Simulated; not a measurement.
The numbers below are computed, except where a source is named.
Species: No+. Configuration: [Rn] 5f14 7s1 (the NIST ground configuration).

Code: a radial shooting solver on a logarithmic mesh with Libxc functionals. Model: scalar-relativistic Kohn-Sham, r2SCAN, spin-polarised, spherical densities, finite nucleus; open shells are filled with parallel spins first (spin-orbit coupling, left out, can overturn this in heavy ions); meta-GGA in the generalised Kohn-Sham scheme; Fermi nuclear charge, rms radius 5.9 fm (estimated from 0.836 A^(1/3) + 0.57 fm); hard spherical wall at 8 bohr.

Energy parts (eV):
| part | energy |
|---|---|
| total | -994463.42 |
| kinetic | 1229039.86 |
| electron-nucleus | -2572224.05 |
| Hartree | 364272.51 |
| exchange-correlation | -15551.74 |

Orbitals (lengths in bohr, moments of r in powers of bohr):
orbital,occ.,eigenvalue (eV),<r^4>
1s up,1,-150102.1,1.106e-07
1s down,1,-150102.1,1.106e-07
2s up,1,-29289.74,0.00001432
2s down,1,-29289.74,0.00001432
2p up,3,-23313.61,0.00001474
2p down,3,-23313.61,0.00001474
3s down,1,-7649.365,0.0005031
3s up,1,-7649.364,0.0005031
3p down,3,-6023.958,0.0006589
3p up,3,-6023.956,0.0006589
3d up,5,-4831.171,0.0005190
3d down,5,-4831.171,0.0005190
4s up,1,-2071.701,0.009654
4s down,1,-2071.692,0.009654
4p up,3,-1541.919,0.01424
4p down,3,-1541.908,0.01424
4d up,5,-1084.996,0.01749
4d down,5,-1084.984,0.01749
4f up,7,-629.6091,0.01742
4f down,7,-629.6015,0.01742
5s up,1,-484.1941,0.1564
5s down,1,-484.1934,0.1564
5p down,3,-314.5113,0.2682
5p up,3,-314.5082,0.2682
5d up,5,-156.3729,0.5124
5d down,5,-156.3668,0.5124
6s down,1,-72.0054,3.910
6s up,1,-72.0012,3.924
6p up,3,-33.4502,11.92
6p down,3,-33.3719,11.28
5f up,7,-12.8697,4.601
5f down,7,-12.8161,4.331
7s up,1,-10.1402,224.3
7s down,0,-8.4527,235.7
6d up,0,-5.9094,162.3
6d down,0,-5.0984,188.2
7p up,0,-4.6782,451.6
7p down,0,-3.8126,626.6
6f down,0,1.4211,1136
6f up,0,3.7023,727.6

The highest occupied level is 7s up at -10.140 eV. The pressure on the wall is 0.0875 GPa. The density falls to 0.001 e/bohr^3 at r = 4.31 bohr.

Run time: the calculation behind this took 0.37 s on one thread (processor not recorded).
